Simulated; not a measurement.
System: AlH$_{4}$SCl, charge 0, singlet. AlH4SCl (SMILES S.[AlH2][Cl]).
B3LYP-D3(BJ)/def2-TZVP minimum from the program:
```
Al
H 1 1.5766
H 1 1.5766 2 123.28
Cl 1 2.1454 2 115.85 3 153.87
S 1 2.5627 2 97.20 3 -103.48
H 5 1.3451 1 95.44 2 -164.53
H 5 1.3451 6 92.85 1 -95.75
```
Charge 0, spin multiplicity 1.

Quantity: atomisation energy (electronic, to ground-state atoms), in kcal/mol. Radicals and triplets start from unrestricted determinants; spin-orbit coupling is neglected. CBS(X,Y): correlation extrapolated as X^-3, Hartree-Fock from the larger set. A bracket is a step between two methods taken in the basis named. The functionals are non-relativistic, so their misses hold any scalar relativity. Double hybrids freeze cores in their MP2 part. 'core' is core correlation in cc-pwCVTZ (1s frozen past Ne), 'X2C' scalar relativity in cc-pVTZ-DK, both at CCSD(T). For partners of very few electrons the exact lower level stands in for a higher one.

CCSD(T)/CBS(cc-pV(T+d)Z,cc-pV(Q+d)Z) + [CCSDT(Q) - CCSD(T)]/cc-pV(D+d)Z + core + X2C gives 447.1 kcal/mol.

Problem. How far off this value is PBE/def2-TZVPD, in which direction, and which of these levels come nearer: r2SCAN/def2-TZVPD, B3LYP/def2-TZVPD, PBE0/def2-TZVPD, wB97M-V/def2-TZVPD, B2PLYP/def2-TZVPD, CCSD(T)/CBS(cc-pV(T+d)Z,cc-pV(Q+d)Z) + core + X2C?

Solution. PBE gives 436.1 kcal/mol, 11.0 kcal/mol below it. Differences of the others: r2SCAN/def2-TZVPD -1.6; B3LYP/def2-TZVPD -12.3; PBE0/def2-TZVPD -12.2; wB97M-V/def2-TZVPD 0.0; B2PLYP/def2-TZVPD -13.6; CCSD(T)/CBS(cc-pV(T+d)Z,cc-pV(Q+d)Z) + core + X2C -0.4 kcal/mol. Nearer than PBE: r2SCAN/def2-TZVPD, wB97M-V/def2-TZVPD, CCSD(T)/CBS(cc-pV(T+d)Z,cc-pV(Q+d)Z) + core + X2C.
